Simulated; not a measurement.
Cu(en)F2 (C2H8CuF2N2). Charge 0, multiplicity 2. Geometry r2SCAN-D4/def2-SVP, basis def2-TZVP.

```xyz
15

Cu    0.871   -0.040   -1.445
N    -0.379    1.253   -0.409
C    -1.073    0.525    0.653
C    -0.088   -0.473    1.273
N     0.507   -1.260    0.194
H     0.166    2.048   -0.074
H    -0.950    1.587   -1.188
H    -1.503    1.180    1.432
H    -1.911   -0.026    0.194
H     0.722    0.080    1.777
H    -0.591   -1.085    2.043
H    -0.064   -2.053   -0.100
H     1.454   -1.612    0.347
F     2.141   -1.264   -1.880
F     0.700    1.139   -2.817
```

```json
{"run": "A", "HOMO (eV)": "-9.40", "LUMO (eV)": "0.54"}
{"run": "B", "HOMO (eV)": "-7.37", "LUMO (eV)": "-1.33"}
{"run": "C", "HOMO (eV)": "-4.71", "LUMO (eV)": "-3.50"}
{"run": "D", "HOMO (eV)": "-7.00", "LUMO (eV)": "-1.73"}
{"run": "E", "HOMO (eV)": "-5.39", "LUMO (eV)": "-3.12"}
{"run": "F", "HOMO (eV)": "-5.23", "LUMO (eV)": "-3.20"}
```

HOMO and LUMO are taken over both spins.

The runs used B97M-V, PBE, PBE0, r2SCAN, r2SCAN0, ωB97M-V. Estimate which is which.

A ωB97M-V (range-separated); B r2SCAN0 (25 % exact exchange); C PBE (0 % exact exchange); D PBE0 (25 % exact exchange); E B97M-V (0 % exact exchange); F r2SCAN (0 % exact exchange). Exact exchange lowers occupied and raises empty levels; among semilocal functionals meta-GGAs tend to open the gap a little, and such runs are hard to tell apart. The gap grows from 1.21 eV (PBE) to 9.93 eV (ωB97M-V).

Run times: 6 timed runs behind this (inputs of 15 atoms) needed 11 to 41 s of wall time each (median 30 s), on 4 threads of Arm Neoverse V1. For example: r2SCAN-D4/def2-TZVP single point, 22 s; wB97M-V/def2-TZVP single point, 40 s; B97M-V/def2-TZVP single point, 41 s. Each time covers all that its run computed. The hosts were shared with other jobs. The program was a development build.
